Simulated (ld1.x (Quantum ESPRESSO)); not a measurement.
**Building the RRKJ potential for Am (Z = 95) (LDA (PZ), scalar-relativistic).**

ld1.x (Quantum ESPRESSO) 7.5 input, shortened:

```
&input
   title='Am', zed=95., rel=1, dft='PZ', iswitch=3,
   config='[Rn] 5f6 6d0 7s0 7p0'
 /
 &inputp
   pseudotype=2, tm=.false., rho0=0.01, lloc=0,
   nlcc=.true., rcore=0.90
 /
4
6P  2  1   6.00   0.00  2.30  2.30  0.0
6D  3  2   0.00   0.00  2.84  2.84  0.0
5F  4  3   6.00   0.00  1.50  1.50  0.0
6S  1  0   2.00   0.00  2.25  2.25  0.0
 &test
   configts(1)='5f6 6s2 6p6 6d0 7s0 7p0'
 /
```

All-electron outer shells of the reference configuration (LDA (PZ), scalar-relativistic, ld1.x):

```json
{"shell": "5p", "level (eV)": "-261.19", "outermost node (bohr)": "0.39", "outermost maximum (bohr)": "0.67"}
{"shell": "5d", "level (eV)": "-139.47", "outermost node (bohr)": "0.41", "outermost maximum (bohr)": "0.75"}
{"shell": "6s", "level (eV)": "-78.09", "outermost node (bohr)": "0.73", "outermost maximum (bohr)": "1.26"}
{"shell": "6p", "level (eV)": "-48.97", "outermost node (bohr)": "0.83", "outermost maximum (bohr)": "1.50"}
{"shell": "5f", "level (eV)": "-29.80", "outermost node (bohr)": "0.41", "outermost maximum (bohr)": "0.95"}
{"shell": "6d", "level (eV)": "-23.18", "outermost node (bohr)": "1.00", "outermost maximum (bohr)": "2.08"}
{"shell": "7s", "level (eV)": "-23.05", "outermost node (bohr)": "1.61", "outermost maximum (bohr)": "2.88"}
{"shell": "7p", "level (eV)": "-16.34", "outermost node (bohr)": "1.98", "outermost maximum (bohr)": "3.56"}
```

(1) Estimate the cutoffs (Ry, on a coarse ladder) from which the occupation-weighted sum of valence levels, in a spherical-Bessel basis at the reference potential, stays within 10 and 1 mRy of its value at 400 Ry.

(2) What does a ghost test show?

(3) Which valence shell sets the plane-wave cutoff?

Answers

(1) 90 Ry and 120 Ry.

(2) No extra level below or beside the all-electron valence levels (p, d, f, s tested).

(3) 5f: its level needs 100 Ry to come within 1 mRy, against 35 Ry for 6s.

Its largest configuration-test error is +5054 meV (5f6 6s2 6p6 6d0 7s2 7p0), which is poor. 3 of 9 tests not solved or not reliable. Not counted: 5f7 6s2 6p6 6d0 7s2 7p0 (pseudo-atom not self-consistent, printed error -2203 eV); 5f6 6s2 6p6 6d1 7s2 7p0 (pseudo-atom not self-consistent, printed error -2203 eV); 5f7 6s2 6p6 6d0 7s2 7p0 (spin-polarised) (pseudo-atom not self-consistent, printed error -2214 eV).

Cost: the run behind this took 8.5 s on one thread (processor not recorded).
